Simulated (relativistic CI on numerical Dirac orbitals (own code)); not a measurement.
## Ds XLII: sensitivity of the levels to the model

Base calculation: Dirac-Coulomb-Breit CI, orbitals from a KLI potential per configuration, model QED (radiative potential, 1s self-energy scaled to tabulated hydrogen-like ionisation energies), unscaled Slater integrals.

Configurations in the expansion (outside the closed core [Kr] 4d10 4f14): 5s²5p⁶5d, 5s²5p⁶5f, 5s²5p⁵5d², 5s²5p⁶5g, 5s²5p⁵5d5f, 5s²5p⁶6s, 5s5p⁶5d², 5s²5p⁵5d5g, 5s²5p⁶6p, 5s5p⁶5d5f, 5s²5p⁶6d, 5s²5p⁵5d6s, 5p⁶5d³, 5p⁵5d⁴, 5p⁵5d³5f. Double excitations out of closed p, d and f shells are left out; levels of such configurations are missing from the list, as are those of other unlisted configurations, and high levels can miss mixing partners. These lack a partner that the ground configuration has and come out too high: 5s²5p⁵5d5g, 5s²5p⁵5d6s.

Variants: (1) only the first 3 configurations. Shifts of the energy above 5s²5p⁶5d ²D3/2, in eV, for the lowest level and the first level of each name with at least 55 % of one term (blank where a level changes its place among those of its configuration and J or its character, or is not in the variant):

```tsv
Level	Base	Δ(1)
5s²5p⁶5d ²D3/2	0.000	0.000
5s²5p⁶5d ²D5/2	37.446	+0.038
5s²5p⁵5d² ⁴D°1/2	158.276	-1.315
5s²5p⁵5d² ⁴G°9/2	194.464	-0.943
5s²5p⁵5d² ²H°11/2	198.241	-0.834
5s²5p⁵5d² ²G°9/2	205.140	-1.118
5s²5p⁵5d² ²F°5/2	212.373	-1.144
5s²5p⁵5d² ²P°1/2	222.206	-1.090
5s²5p⁵5d² ⁴G°11/2	231.700	-0.858
5s²5p⁶5f ²F°5/2	250.998	-0.512
5s²5p⁶5f ²F°7/2	262.220	-0.554
5s²5p⁶6s ²S1/2	324.116	
5s²5p⁶6p ²P°1/2	377.431	
5s²5p⁵5d5f ⁴G5/2	390.093	
5s²5p⁵5d5f ⁴D1/2	399.985	
5s²5p⁵5d5f ⁴I13/2	412.042
```

At this charge energies of transitions that change n are usually good to better than 1 %, and those within a shell (Δn = 0) to a few per cent.

Ionisation energy from the two ground configurations alone: base 1499.69 eV. The NIST ASD value (theoretical) is 1500 eV.

LS names give the leading component of a level, which can be under half, so a name can repeat, a term be missing and a line seem to break the LS rules.

Time and hardware: of two timed runs behind this, the shorter took 0.2 s of wall time and the longer 1.7 s, on one thread of Arm Neoverse V2. The hosts were shared with other jobs, which can slow a run.
